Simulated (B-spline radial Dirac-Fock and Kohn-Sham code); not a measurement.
**How the binding energies of Po²⁰⁺ add up**

System: the Po²⁰⁺ ion in the configuration 1s2 2s2 2p6 3s2 3p6 3d10 4s2 4p6 4d10 4f14 5s2 5p2; nuclear rms radius 5.5628 fm (A = 209).

The run's input, task.json:

```json
{"items": [{
  "Z": 84,
  "q": 20,
  "cfg": [[1, 0, 2], [2, 0, 2], [2, 1, 6], [3, 0, 2], [3, 1, 6], [3, 2, 10], [4, 0, 2], [4, 1, 6], [4, 2, 10], [4, 3, 14], [5, 0, 2], [5, 1, 2]],
  "A": 209,
  "rrms": 5.5628,
  "do": ["binding"]
}]}
```

Command: `python xray_run.py task.json out`

These are calculated numbers from a radial finite-basis atomic code; the model is multi-electron Dirac-Fock with separately optimised hole states, Breit and Lamb-shift corrections added in first order. The model has no electron correlation. Energies are counted from the vacuum level.

All terms are in eV, carry their sign (relaxation lowers the binding energy) and add up to the binding energy; ⟨r⟩ is the mean radius of the orbital in the initial state.

```
subshell  −ε (Koopmans)  relaxation    Breit      QED  binding energy  ⟨r⟩ (bohr)
       K        94216.0      -85.50  -350.63  -185.85         93594.0       0.016
      L1        17544.7      -47.30   -41.61   -29.07         17426.7       0.065
      L2        16854.0      -52.38   -68.75    -1.14         16731.7       0.053
      L3        14393.0      -47.94   -39.18    -3.40         14302.5       0.062
      M1         4679.6      -22.80    -8.06    -6.83          4642.0       0.168
      M2         4368.9      -24.10   -13.61    -0.46          4330.7       0.159
      M3         3808.3      -21.73    -7.25    -0.89          3778.5       0.175
      M4         3307.7      -24.86    -6.10     0.50          3277.3       0.152
      M5         3190.3      -24.04    -4.02     0.19          3162.4       0.157
      N1         1472.1       -6.01    -1.91    -1.75          1462.5       0.368
      N2         1334.6       -6.12    -3.19    -0.08          1325.2       0.369
      N3         1192.6       -5.00    -1.55    -0.20          1185.8       0.402
      N4          970.0       -5.13    -1.09     0.14           963.9       0.403
      N5          943.0       -4.79    -0.62     0.07           937.7       0.413
      N6          652.7       -5.17    -0.11     0.11           647.5       0.410
      N7          646.4       -4.99     0.09     0.09           641.5       0.416
      O1          597.8       -0.57    -0.53    -0.47           596.3       0.753
    O2,3          523.4       -0.44    -0.55    -0.04           522.4       0.832
```

For the deepest level, K (1s), the Breit terms make up -0.375 % of the binding energy, QED -0.199 % and orbital relaxation -0.091 %.

Spin-orbit splittings: 2p 2429.3 eV, 3p 552.2 eV, 3d 114.8 eV, 4p 139.4 eV, 4d 26.22 eV, 4f 5.99 eV.

Going to the tabulated ground configuration of the next ion removes an electron from O2,3 (5p), computed at 522.4 eV. NIST lists 560 ± 30 eV as the ionisation energy of this species (theoretical), +37.63 eV from the computed value. Where a p, d or f shell is open in either ion the computed value averages over both j values and all terms, while the table refers to the lowest levels; that difference holds spin-orbit splitting (largest in heavy or highly charged ions), term energies where several electrons share open shells, and correlation, and it can reach 10 % or more.
